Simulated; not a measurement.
Reactions of `C[O][SnH2][NH2]`.

Calculated with an electronic-structure code (gas phase, PBE0-D4/def2-TZVP geometries, no zero-point term in ΔE). CBS: MP2 limit from def2 TZ/QZ plus the TZ coupled-cluster correction, frozen cores. This one scheme is used for every species, atoms too. DFT in def2-TZVPP. B3LYP here is the variant with VWN-RPA as its local correlation; programs differ in this. No spin–orbit coupling; open shells (•) take unrestricted orbitals. Elements past krypton have def2 core potentials. Bonds to Sn are less sure, by a few kJ/mol each and by 10 to 20 or more in all where they break to atoms, as the def2 sets lack core-valence functions. Each species was taken in one conformer, which may not be the lowest.

| reaction | ωB97X-V (kcal/mol) | r2SCAN-D4 (kcal/mol) | CCSD/CBS(def2) (kcal/mol) | B3LYP-D4 (kcal/mol) | CCSD(T)/CBS(def2) (kcal/mol) |
| --- | --- | --- | --- | --- | --- |
| `C[O][SnH2][NH2]` → H₂ + `C[O][Sn][NH2]` | -3.3 | -7.6 | -5.7 | -11.8 | -6.4 |
| `C[O][SnH2][NH2]` + H₂S → `C[O][SnH2][SH]` + NH₃ | -14.2 | -15.6 | -14.6 | -15.1 | -14.7 |
| `C[O][SnH2][NH2]` + H₂O → `C[O][SnH2][OH]` + NH₃ | -5.6 | -6.0 | -4.9 | -5.7 | -4.7 |
| `C[O][SnH2][NH2]` + `[SiH3]`• → `C[O][SnH][NH2]`• + SiH₄ | -19.6 | -21.4 | -18.2 | -23.2 | -18.6 |
| `C[O][SnH2][NH2]` + `[OH]`• → `C[O][SnH][NH2]`• + H₂O | -45.0 | -50.2 | -46.1 | -49.9 | -47.9 |
| `C[O][SnH2][NH2]` + H₂ → `[NH2][SnH3]` + CH₃OH | 1.5 | 2.5 | 2.0 | 2.1 | 3.4 |
| `C[O][SnH2][NH2]` + H₂ → `C[O][SnH3]` + NH₃ | -4.6 | -4.1 | -4.1 | -4.5 | -3.0 |
| `C[O][SnH2][NH2]` → H• + `C[O][SnH][NH2]`• | 77.5 | 70.7 | 78.9 | 72.3 | 78.6 |
| `C[O][SnH2][NH2]` + H₂O → `[NH2][SnH2][OH]` + CH₃OH | 0.7 | 0.7 | 1.4 | 1.1 | 1.8 |
| `C[O][SnH2][NH2]` → `[NH2][SnH3]` + `C=O` | 32.3 | 32.8 | 32.9 | 29.9 | 33.2 |

Largest T1 diagnostic: 0.018, for `C[O][SnH][NH2]`•.

Wall times of runs on species here (2 to 11 atoms): PBE0-D4/def2-TZVPP single point (17 runs), 0.05 to 9 s each; r2SCAN-D4/def2-TZVPP single point (17 runs), 0.2 to 11 s each; wB97X-V/def2-TZVPP single point (17 runs), 0.15 to 21 s each; PBE0-D4/def2-TZVP vibrational analysis (14 runs), 0.15 s to 2.9 min each. They ran on 2 to 4 threads of various AMD EPYC and Arm Neoverse processors (where recorded). Some hosts were shared with other jobs. The program was a development build.
